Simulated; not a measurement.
Reactions of `[SiH3][BH][GeH2][Cl]`.

Program: an electronic-structure code. Geometries: PBE0-D4/def2-TZVP. ΔE: electronic, gas phase. CCSD(T)/CBS is the MP2 limit (def2-TZVPP, def2-QZVPP) plus CCSD(T) − MP2 in def2-TZVPP, frozen cores. This one scheme is used for every species, atoms too. DFT in def2-TZVPP. No spin–orbit coupling; open shells (•) take unrestricted orbitals. Spin–orbit coupling would lower the free atoms: a little for B, Cl, Si; clearly for Ge. Elements past krypton have def2 core potentials. For Ga, Ge, Se, Sn outer-core shells are correlated without core-valence functions, so the limit isn't a true one: a few kJ/mol of doubt a bond, and 10 to 20 or more in all where bonds break to atoms. Scalar relativity is left out up to krypton. One conformer a species, not always the lowest.

```csv
reaction,r2SCAN-D4 (eV),PBE0-D4 (eV),HF/CBS(def2) (eV)
`[SiH3][BH][GeH2][Cl]` + `[AlH2][SeH]` → `[AlH2][Se][SiH3]` + `[BH2][GeH2][Cl]`,-0.71,-0.71,-0.85
`[SiH3][BH][GeH2][Cl]` + `B[SiH](C)C` → `B[SiH](C)B[SiH3]` + `[CH3][GeH2][Cl]`,0.01,0.02,0.17
`[SiH3][BH][GeH2][Cl]` + `[CH3][SnH3]` → `[CH3][SnH2][BH][SiH3]` + `[Cl][GeH3]`,0.07,0.06,0.05
`[SiH3][BH][GeH2][Cl]` + `CCCO` → `CCCO[SiH3]` + `[BH2][GeH2][Cl]`,-0.95,-0.85,-1.28
`[SiH3][BH][GeH2][Cl]` + `OB(O)O[SiH3]` → `OB(O[SiH3])O[SiH3]` + `[BH2][GeH2][Cl]`,-0.82,-0.74,-1.15
`[SiH3][BH][GeH2][Cl]` → B• + Cl• + Ge• + 6 H• + Si•,29.79,29.42,22.70
`[SiH3][BH][GeH2][Cl]` + `C#[C][GaH2]` → `[SiH3][BH][GaH2]` + `C#[C][GeH2][Cl]`,0.27,0.26,0.34
`[SiH3][BH][GeH2][Cl]` + `CCO[SiH2]C` → `C[SiH2]OB[SiH3]` + `C[CH2][GeH2][Cl]`,-2.14,-2.11,-2.13
`[SiH3][BH][GeH2][Cl]` + `[AlH2][NH][SiH3]` → `[AlH2][N]([SiH3])[SiH3]` + `[BH2][GeH2][Cl]`,-0.56,-0.53,-0.74
`[SiH3][BH][GeH2][Cl]` + `FCS` → `FCS[SiH3]` + `[BH2][GeH2][Cl]`,-0.61,-0.58,-0.72
```

**Question.** Give the CCSD(T)/CBS values in the same order. (Best estimate.)

**Answer.** The calculation gave: -0.77, 0.06, 0.01, -1.01, -0.88, 29.62, 0.29, -2.19, -0.65, -0.64 eV.

Largest T1 diagnostic: 0.015, for `B[SiH](C)B[SiH3]`.

Wall-clock times of runs on species here (5 to 15 atoms): PBE0-D4/def2-TZVPP single point (24 runs), 0.8 to 13 s each on 2 to 4 threads, plus one NVIDIA H100 GPU for 2 of the runs; PBE0-D4/def2-TZVP vibrational analysis (18 runs), 14 s to 6.1 min each on 2 to 4 threads. They ran on various AMD EPYC, Arm Neoverse and Intel Xeon processors (where recorded). Some hosts and some GPUs were shared with other jobs. The program was a development build.
